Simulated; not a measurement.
Results of a calculation; reference values are marked as such.
Lr+, configuration [Rn] 5f14 7s2 (the NIST ground configuration). Level of theory: Dirac Kohn-Sham, LDA (Slater exchange, Perdew-Wang correlation), spin-unpolarised, spherical densities, finite nucleus; Fermi nuclear charge, rms radius 5.95 fm (estimated from 0.836 A^(1/3) + 0.57 fm) (a radial shooting solver on a logarithmic mesh with Libxc functionals).

Radial electron density D(r) = 4 pi r^2 rho(r):

| r (bohr) | D(r) (e/bohr) |
|---|---|
| 0.002772 | 117.7 |
| 0.003253 | 131.8 |
| 0.003787 | 144.5 |
| 0.004444 | 156.3 |
| 0.005215 | 165.4 |
| 0.006071 | 170.8 |
| 0.007124 | 172.4 |
| 0.00836 | 169.8 |
| 0.009811 | 163.7 |
| 0.01142 | 156.5 |
| 0.0134 | 150.1 |
| 0.01573 | 148.1 |
| 0.01831 | 152.6 |
| 0.02149 | 164.6 |
| 0.02522 | 181.4 |
| 0.02959 | 197.1 |
| 0.03445 | 204.6 |
| 0.04043 | 200.5 |
| 0.04744 | 186.3 |
| 0.05523 | 172.2 |
| 0.06481 | 168.2 |
| 0.07606 | 180.0 |
| 0.08925 | 198.1 |
| 0.1039 | 203.9 |
| 0.1219 | 186.8 |
| 0.1431 | 155.9 |
| 0.1666 | 136.7 |
| 0.1955 | 140.2 |
| 0.2294 | 153.4 |
| 0.2692 | 148.5 |
| 0.3134 | 119.7 |
| 0.3678 | 82.74 |
| 0.4316 | 61.23 |
| 0.5024 | 57.01 |
| 0.5896 | 56.55 |
| 0.6919 | 50.55 |
| 0.812 | 40.16 |
| 0.9453 | 30.48 |
| 1.109 | 22.28 |
| 1.302 | 15.64 |
| 1.515 | 10.40 |
| 1.778 | 6.201 |
| 2.087 | 3.507 |
| 2.449 | 2.042 |
| 2.851 | 1.317 |
| 3.346 | 0.8499 |
| 3.926 | 0.5002 |
| 4.571 | 0.2541 |
| 5.364 | 0.09754 |
| 6.295 | 0.02779 |
| 7.387 | 0.005630 |
| 8.6 | 0.0008645 |

D(r) has 5 maxima, at r = 0.00696, 0.0356, 0.101, 0.243, 0.544 bohr, and minima at 0.0154, 0.0623, 0.176, 0.506 bohr, inside which lie 2.16, 10.71, 30.42, 64.41 electrons.

The calculation behind this took 0.1 s (wall time) on one thread (processor not recorded).
